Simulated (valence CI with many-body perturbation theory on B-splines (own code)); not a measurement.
# E1 line list for Rn V

Calculated by relativistic CI+MBPT: four valence electrons over a frozen Dirac-Fock core [Xe] 4f14 5d10, radial functions for each j: 11 s, 11 p, 9 d, 7 f, 5 g, 2 h, 1 i, with the one-electron correlation potential Σ1, the two-electron term Σ2, the three-electron term Σ3, Breit, model QED; selected CI, second order for the rest, scaled by the run's own slope (own B-spline code, finite nucleus).

No measured levels were compared; by estimate levels hold to about 250 cm⁻¹ or 0.2 % of their energy and the worst to 1 %, as in measured heavy ions of charge 2 to 7; those with d or f electrons hold less well. Core correlation moves these levels by up to 15000 cm⁻¹, and in measured spectra 5 to 20 % of such shifts remained as error; rates that hang on mixing are uncertain with them. The list stops below the first excitations out of the core.

Lines 1 to 50 of 229 in falling wavelength, among levels below 276310 cm⁻¹, chosen from the strongest by gf and those to the six lowest levels. Wavelengths and rates use the calculated energies, so an error of 400 cm⁻¹ moves a line at 16500 Å by 6.6 % and its rate by three times that or more. Electric multipoles are in the length gauge, E1 and E2 with the static RPA response of the core. Weak lines are less certain than strong ones. Lines between different terms over intervals too small for the method are left out, as are lines whose strength nearly cancels. The highest levels of a list are the least certain.

Levels are named by their leading jj configuration (3d3/2^4 stands for four electrons in 3d with j = 3/2), which in mixed levels can hold well under half, so a name can repeat and another be missing. Letters in brackets count levels of one name in rising energy.

```
λ vac (Å)                   Upper                       Lower   A (s⁻¹)  S (a.u.)
    16500  (5f7/2 6s^2 6p3/2) J=3      (6s^2 6p3/2 6d5/2) J=3  4.51e+04  7.00e-01
    10520  (5f7/2 6s^2 6p3/2) J=2     (6s^2 6p3/2 7s) J=1 [b]  7.60e+05  2.19e+00
     8540  (5f5/2 6s^2 6p3/2) J=2     (6s^2 6p3/2 7s) J=1 [a]  2.47e+05  3.80e-01
     8192  (5f5/2 6s^2 6p3/2) J=3      (6s^2 6p3/2 6d3/2) J=2  1.54e+06  2.93e+00
     8162  (5f5/2 6s^2 6p1/2) J=2         (6s^2 6p1/2 7s) J=1  2.40e+05  3.22e-01
     8088  (5f7/2 6s^2 6p1/2) J=3      (6s^2 6p1/2 6d5/2) J=2  2.48e+06  4.54e+00
     7618  (5f5/2 6s^2 6p3/2) J=3      (6s^2 6p3/2 6d3/2) J=3  5.30e+05  8.10e-01
     7181  (5f7/2 6s^2 6p1/2) J=4      (6s^2 6p1/2 6d5/2) J=3  3.35e+06  5.51e+00
     7099  (5f5/2 6s^2 6p3/2) J=1     (6s^2 6p3/2 7s) J=1 [a]  4.84e+05  2.56e-01
     6985  (6s^2 6p3/2 7p1/2) J=1            (6s 6p3/2^3) J=1  4.43e+05  2.24e-01
     6962  (5f5/2 6s^2 6p3/2) J=4      (6s^2 6p3/2 6d5/2) J=3  4.94e+06  7.41e+00
     6608  (6s^2 6p1/2 7p3/2) J=2      (6s^2 6p3/2 6d3/2) J=1  6.09e+05  4.34e-01
     6573  (5f7/2 6s^2 6p3/2) J=4      (6s^2 6p3/2 6d3/2) J=3  4.65e+06  5.86e+00
     6109  (6s^2 6p1/2 7p3/2) J=2      (6s^2 6p3/2 6d3/2) J=3  1.02e+06  5.76e-01
     5797  (5f7/2 6s^2 6p3/2) J=2      (6s^2 6p3/2 6d5/2) J=3  3.58e+05  1.72e-01
     5745  (5f5/2 6s^2 6p1/2) J=2      (6s^2 6p1/2 6d3/2) J=1  7.32e+06  3.43e+00
     5701  (5f7/2 6s^2 6p3/2) J=3      (6s^2 6p3/2 6d3/2) J=2  1.31e+06  8.39e-01
     5417  (5f7/2 6s^2 6p3/2) J=3      (6s^2 6p3/2 6d3/2) J=3  1.79e+06  9.81e-01
     5363  (5f5/2 6s^2 6p3/2) J=2      (6s^2 6p3/2 6d3/2) J=1  4.91e+06  1.87e+00
     5274  (5f5/2 6s^2 6p3/2) J=2      (6s^2 6p3/2 6d3/2) J=2  3.20e+06  1.16e+00
     5208  (5f5/2 6s^2 6p3/2) J=1      (6s^2 6p3/2 6d3/2) J=0  6.43e+06  1.34e+00
     5054  (5f5/2 6s^2 6p1/2) J=3      (6s 6p1/2 6p3/2^2) J=3  6.07e+05  2.71e-01
     5037  (5f5/2 6s^2 6p3/2) J=3      (6s^2 6p3/2 6d5/2) J=2  3.49e+06  1.54e+00
     5006  (5f7/2 6s^2 6p3/2) J=4      (6s^2 6p3/2 6d5/2) J=4  3.58e+06  1.99e+00
     4888  (5f7/2 6s^2 6p3/2) J=5      (6s^2 6p3/2 6d5/2) J=4  2.19e+07  1.39e+01
     4757  (5f5/2 6s^2 6p3/2) J=1      (6s^2 6p3/2 6d3/2) J=1  6.13e+06  9.76e-01
     4656  (5f7/2 6s^2 6p3/2) J=2     (6s^2 6p3/2 7s) J=1 [a]  4.91e+06  1.22e+00
     4160  (6s^2 6p1/2 7p1/2) J=0  (6s 6p1/2 6p3/2^2) J=1 [b]  1.00e+07  3.57e-01
     4096  (5f7/2 6s^2 6p1/2) J=3      (6s 6p1/2 6p3/2^2) J=3  5.85e+05  1.39e-01
     3990  (6s^2 6p1/2 7p1/2) J=1  (6s 6p1/2 6p3/2^2) J=2 [b]  2.80e+06  2.63e-01
     3970  (5f7/2 6s^2 6p3/2) J=3      (6s^2 6p3/2 6d5/2) J=2  1.80e+07  3.89e+00
     3962  (5f5/2 6s^2 6p1/2) J=3      (6s^2 6p1/2 6d3/2) J=2  3.75e+07  8.06e+00
     3840  (5f7/2 6s^2 6p1/2) J=4      (6s 6p1/2 6p3/2^2) J=3  2.46e+07  6.20e+00
     3759  (5f5/2 6s^2 6p3/2) J=2      (6s^2 6p3/2 6d5/2) J=2  3.28e+06  4.30e-01
     3736  (5f5/2 6s^2 6p3/2) J=4      (6s^2 6p3/2 6d3/2) J=3  8.24e+06  1.91e+00
     3630  (6s^2 6p3/2 7p1/2) J=1            (6s 6p3/2^3) J=2  2.35e+06  1.66e-01
     3610  (6s^2 6p3/2 7p1/2) J=1     (6s^2 6p3/2 7s) J=1 [b]  1.66e+07  1.16e+00
     3554  (6s^2 6p3/2 7p1/2) J=2            (6s 6p3/2^3) J=2  6.33e+06  7.01e-01
     3535  (6s^2 6p3/2 7p1/2) J=2     (6s^2 6p3/2 7s) J=1 [b]  2.73e+07  2.98e+00
     3519  (5f7/2 6s^2 6p3/2) J=2      (6s^2 6p3/2 6d3/2) J=1  1.65e+06  1.78e-01
     3487  (6s^2 6p1/2 7p1/2) J=1  (6s 6p1/2 6p3/2^2) J=1 [a]  1.52e+07  9.52e-01
     3141  (6s^2 6p1/2 7p1/2) J=1     (6s^2 6p1/2 7s) J=0 [b]  3.43e+07  1.58e+00
     3070  (6s^2 6p1/2 7p3/2) J=2  (6s 6p1/2 6p3/2^2) J=1 [b]  1.01e+07  7.22e-01
     3061  (5f7/2 6s^2 6p1/2) J=3  (6s 6p1/2 6p3/2^2) J=2 [a]  2.90e+07  2.87e+00
     3051  (5f5/2 6s^2 6p1/2) J=2      (6s^2 6p1/2 6d3/2) J=2  8.25e+06  5.78e-01
     2913  (6s^2 6p1/2 7p1/2) J=1         (6s^2 6p1/2 7s) J=1  1.40e+08  5.11e+00
     2810  (5f5/2 6s^2 6p1/2) J=2  (6s 6p1/2 6p3/2^2) J=2 [a]  1.84e+06  1.01e-01
     2778  (5f5/2 6s^2 6p3/2) J=3  (6s 6p1/2 6p3/2^2) J=2 [b]  2.36e+07  1.75e+00
     2775  (6s^2 6p3/2 7p1/2) J=2      (6s^2 6p3/2 6d5/2) J=3  2.18e+07  1.15e+00
     2772  (5f5/2 6s^2 6p3/2) J=2  (6s 6p1/2 6p3/2^2) J=1 [b]  1.73e+06  9.11e-02
```

Timing: the calculation behind this took 7.8 min of wall time on one thread of Intel Xeon at 2.3 GHz. The host was shared with other jobs.
